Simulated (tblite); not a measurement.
Input of a run (GFN2-xTB geometry optimisation, gas phase (tblite 0.8.0)), started from a force field or distance geometry:
```
{"job": {"kind": "relax", "xc": "GFN2-xTB", "basis": "xTB"}, "charge": 0, "multiplicity": 2}
O     -2.825100     1.344500     0.868400
C     -1.743000     0.856700     0.543000
C     -0.363100     1.132400     1.043600
C      0.178500     0.236500     0.228700
Si     1.870800    -0.413500    -0.122600
F      1.671300    -2.076700    -0.223600
C     -1.143700    -0.158800    -0.352500
H      2.806000     0.043700     0.905700
H      2.191000     0.166900    -1.465800
H     -1.501800    -1.169900    -0.028100
H     -1.135500     0.040800    -1.422800
```

Output (eV, eV/Å):
```
step      E/eV     max force
  0    -571.79178    4.894
  1    -571.86347    6.695
  2    -572.09553    0.675
  3    -572.13368    0.515
  4    -572.17879    0.569
  5    -572.19745    0.409
  6    -572.22038    0.375
  7    -572.23076    0.356
  8    -572.24019    0.252
  9    -572.24805    0.276
 10    -572.25434    0.306
 11    -572.25808    0.179
 12    -572.25988    0.107
 13    -572.26082    0.087
 14    -572.26151    0.069
 15    -572.26197    0.058
 16    -572.26232    0.064
 17    -572.26266    0.060
 18    -572.26302    0.053
 19    -572.26331    0.042
 20    -572.26346    0.031
 21    -572.26355    0.031
 22    -572.26366    0.034
 23    -572.26381    0.039
 24    -572.26398    0.035
 25    -572.26415    0.039
 26    -572.26429    0.032
 27    -572.26444    0.031
 28    -572.26457    0.028
 29    -572.26467    0.022
 30    -572.26473    0.021
 31    -572.26478    0.023
 32    -572.26484    0.024
 33    -572.26492    0.025
 34    -572.26503    0.031
 35    -572.26516    0.033
 36    -572.26527    0.026
 37    -572.26533    0.021
 38    -572.26538    0.016
 39    -572.26542    0.019
 40    -572.26548    0.024
 41    -572.26555    0.028
 42    -572.26562    0.029
 43    -572.26571    0.026
 44    -572.26580    0.031
 45    -572.26589    0.026
 46    -572.26596    0.019
 47    -572.26599    0.013
 48    -572.26602    0.014
 49    -572.26605    0.017
 50    -572.26611    0.027
 51    -572.26618    0.029
 52    -572.26622    0.017
 53    -572.26624    0.014
 54    -572.26626    0.014
 55    -572.26628    0.018
 56    -572.26632    0.029
 57    -572.26639    0.035
 58    -572.26648    0.039
 59    -572.26656    0.031
 60    -572.26661    0.018
 61    -572.26665    0.018
 62    -572.26668    0.017
 63    -572.26671    0.025
 64    -572.26676    0.029
 65    -572.26682    0.026
 66    -572.26686    0.026
 67    -572.26689    0.016
 68    -572.26691    0.010
 69    -572.26693    0.016
 70    -572.26695    0.023
 71    -572.26698    0.031
 72    -572.26703    0.021
 73    -572.26706    0.017
 74    -572.26709    0.012
 75    -572.26710    0.014
 76    -572.26712    0.016
 77    -572.26715    0.022
 78    -572.26723    0.037
 79    -572.26737    0.050
 80    -572.26755    0.050
 81    -572.26770    0.032
 82    -572.26782    0.039
 83    -572.26791    0.042
 84    -572.26803    0.039
 85    -572.26847    0.026
 86    -572.26865    0.024
 87    -572.26875    0.025
 88    -572.26883    0.018
 89    -572.26894    0.029
 90    -572.26905    0.019
 91    -572.26908    0.039
 92    -572.26914    0.014
 93    -572.26916    0.006
```

Question: Summarise the run.

Answer: The energy falls by 0.477 eV over 93 L-BFGS steps, the largest force on an atom goes from 4.89 to 0.006 eV/Å, and the atoms move by 0.276 Å rms after alignment. The bond that changes most is C2–C7 (ends: carbon bonded to 2 C and O; carbon bonded to 2 C and 2 H), which lengthens by 0.078 Å. Bonds longer at the end by more than 0.005 Å: 4 of 11; shorter: 6. Among the angles that change most is F6–Si5–H8, from 115.3° to 105.9°. Among the dihedrals that turn most is C3–C4–Si5–H8, from 11° to 47°. The energy never rose by more than 1e-5 eV on the way. The first step brought 15 % of the lowering.

Question: What are the final bond lengths?

Answer: O1=C2 1.186 Å, C2–C3 1.466 Å, C3=C4 1.346 Å, C4–Si5 1.870 Å, Si5–F6 1.612 Å, C4–C7 1.527 Å, C2–C7 1.558 Å, Si5–H8 1.452 Å, Si5–H9 1.455 Å, C7–H10 1.089 Å, C7–H11 1.089 Å. Numbering counts from 1 in the input's order; the species is `O=C1[C]=C([SiH2]F)C1` [radical].

Hardware: an Arm Neoverse V1 with one thread, shared host. Cost: 0.48 s wall.

Its GFN2-xTB frequencies are all real (lowest 18 cm⁻¹).

One conformer stands for the species.

All values are computed, not measured.
